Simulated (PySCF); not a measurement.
# A series of derivatives of 2H-azirine

Parent skeleton `[CH:1]1=[N:2][CH2:3]1`; one hydrogen on atom 3 is replaced by X. Hydrogens on one atom are averaged.

- σ from GIAO-PBE0/pcSseg-1
- PBE0-D3(BJ)/def2-SVP structure
- run in PySCF
- one conformer, non-relativistic Hamiltonian, no solvent model, averaged over atoms made equivalent by symmetry, fast rotation or ring inversion

δ = σ(ref) − σ, references computed at the same level: ¹³C and ¹H against TMS; NH3 for ¹⁵N.

Parent (X = H): C1 171.5, N2 345.6, C3 16.6, H(C1) 10.04, H(C3) 1.29 ppm. Effects are Δδ = δ(X) − δ(H), positive for deshielding.

(1) Give Δδ (ppm) for X = CH2SiH3, BF2, CH3, propynyl, CH2CN, OCHO, B(OH)2, CH2NH2, CN.

(2) Which position responds most, and to which substituents?

Results:

(1) 
```
       X             SMILES     C1     N2     C3  H(C1)  H(C3)
 CH2SiH3  [SiH3]C[C@H]1C=N1  +11.2  +22.1   +9.6  +0.44  +0.68
     BF2    FB(F)[C@H]1C=N1   -8.4  -13.7   -5.3  -0.50  -0.51
     CH3       C[C@@H]1C=N1   +8.7  +23.7   +7.5  +0.23  +0.30
propynyl    CC#C[C@@H]1C=N1   -0.2  +12.8   -0.6  -0.16  +0.79
   CH2CN     N#CC[C@H]1C=N1   +7.2  +16.3   +8.7  +0.35  +0.53
    OCHO    O=CO[C@@H]1C=N1   +8.2   +8.2  +37.1  +0.46  +2.69
  B(OH)2    OB(O)[C@H]1C=N1   -4.9   -9.5   -2.5  -0.44  -0.57
  CH2NH2       NC[C@H]1C=N1   +7.1  +18.1  +16.2  +0.20  +0.07
      CN      N#C[C@H]1C=N1   -5.4   -1.3   -4.8  -0.24  +0.60
```

(2) C3: from -5.3 ppm with BF2 to +37.1 ppm with OCHO.

Experimental scales use liquid or dissolved standards, which lie at an offset from isolated NH3 (liquid NH3: subtract about 20 ppm). Unscaled 15N shifts of sp2 nitrogen come out 20 to 40 ppm too high even then.

Run times: 10 timed runs behind this (PBE0/pcSseg-1 NMR shielding; inputs of 6 to 12 atoms) took 2.9 to 12 s of wall time each (median 7.2 s), on one thread of AMD EPYC 9R45 (where recorded). Some hosts were shared with other jobs, which can slow a run.
